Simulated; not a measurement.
Born–Oppenheimer molecular dynamics of CH₅SSb (8 atoms, charge 0, multiplicity 1). It starts at the highest image of a converged band. Of that band: The profile has 2 maxima (images 5, 8) with wells between them (image 6): this band takes more than one step, which may be the mechanism or a detour left from its start path. A vibrational analysis at the climbing image gives one clearly imaginary mode, 257i cm⁻¹: a first-order saddle point.

All numbers below come from an electronic-structure code, RKS B3LYP/def2-SVP.

```json
{
  "ensemble": "NVE (velocity Verlet)",
  "time step": "0.5 fs",
  "steps asked": "200",
  "starting velocities drawn for": "300 K",
  "seed": "5949"
}
```

First frame:

```xyz
8
Properties=species:S:1:pos:R:3
C -0.837 0.877 -0.411
Sb 1.238 0.487 -1.061
S 1.632 -1.306 1.134
H -0.878 1.448 0.527
H -1.443 -0.037 -0.338
H -1.268 1.504 -1.212
H 1.325 -1.716 -0.175
H 0.323 -1.314 1.480
```

Q: What does the run give?

A: The run went to its last step.

```yaml
steps_done: 200
time_covered: 100 fs
mean_temperature_over_the_second_half: 224 K
spread_of_the_potential_energy_over_the_second_half: 7.7 meV per atom
mean_potential_energy_of_the_second_half_above_the_start: 7.4 meV per atom
```

The conserved energy stayed within 0.12 meV per atom of its start (net change 0.058 meV per atom), so the integration is sound. A run of 0.1 ps of so small a system gives no equilibrium averages. The orbitals stay closed-shell, which can raise the energy where a bond breaks towards radicals; this wasn't checked here.

Q: What happens to the structure?

A: The step under study would form S3–H7 and break Sb2–H7. These pairs go: S3–H7 1.41 → 1.38 Å, Sb2–H7 2.38 → 3.83 Å. In the last frame they stand as after the step (other bonds may differ from the relaxed reactants and products). It ends as one piece, CH5SSb. Pairs count as bonded within 1.25 times the sum of covalent radii (0.12 Å more for H–H). Another seed would give other details.

Q: How do temperature and energy run in time?

A: 
```tsv
time (fs)	T (K)	potential energy less start (eV)	conserved less start (meV/atom)
0.0	300	0.000	0.00
5.0	194	0.082	0.05
10.0	157	0.111	0.04
15.0	115	0.144	0.08
20.0	102	0.154	0.09
25.0	178	0.096	0.08
30.0	171	0.101	0.10
35.0	161	0.108	0.09
40.0	152	0.115	0.09
45.0	134	0.129	0.07
50.0	89	0.164	0.07
55.0	132	0.131	0.07
60.0	191	0.085	0.05
65.0	245	0.043	0.07
70.0	378	-0.060	0.04
75.0	311	-0.008	0.05
80.0	277	0.018	0.05
85.0	223	0.060	0.03
90.0	141	0.124	0.05
95.0	227	0.057	0.04
100.0	266	0.027	0.06
```

Time of the run: 2.7 min on 2 threads of AMD EPYC 9R45 96-Core Processor (Zen 5), on a shared host, peak memory 0.19 GiB.
